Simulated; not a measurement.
Results of a calculation; reference values are marked as such.
Coulomb parameter of the 6d shell of the bohrium ion Bh+ in the model configuration [Rn] 5f14 6d5 7s1, as a second difference U = [E(n + 0.25) + E(n - 0.25) - 2 E(n)] / (0.25)^2 with all orbitals relaxed. "Bare": the charge of the atom changes with n. "Screened": the 7s shell takes up the change at fixed total charge, which measures U(6d,6d) + U(7s,7s) - 2 U(6d,7s). Level of theory: scalar-relativistic Kohn-Sham, SCAN, spin-unpolarised, spherical densities, finite nucleus; meta-GGA in the generalised Kohn-Sham scheme; Fermi nuclear charge, rms radius 5.97 fm (estimated from 0.836 A^(1/3) + 0.57 fm) (a radial shooting solver on a logarithmic mesh with Libxc functionals).

\begin{tabular}{lrr}
case & configuration & E - E(n) (eV) \\ \hline
start & [Rn] 5f14 6d5 7s1 & 0.000 \\
bare +0.25 & [Rn] 5f14 6d5.25 7s1 & -2.776 \\
bare -0.25 & [Rn] 5f14 6d4.75 7s1 & 3.345 \\
screened +0.25 & [Rn] 5f14 6d5.25 7s0.75 & 0.618 \\
screened -0.25 & [Rn] 5f14 6d4.75 7s1.25 & -0.610 \\
\end{tabular}

U(bare) = 9.105 eV, U(screened by 7s) = 0.135 eV, against the Slater integral F0(6d,6d) = 11.891 eV with frozen orbitals.

Cost: 5 timed runs behind this needed 0.23 s of wall time each, on one thread (processor not recorded).
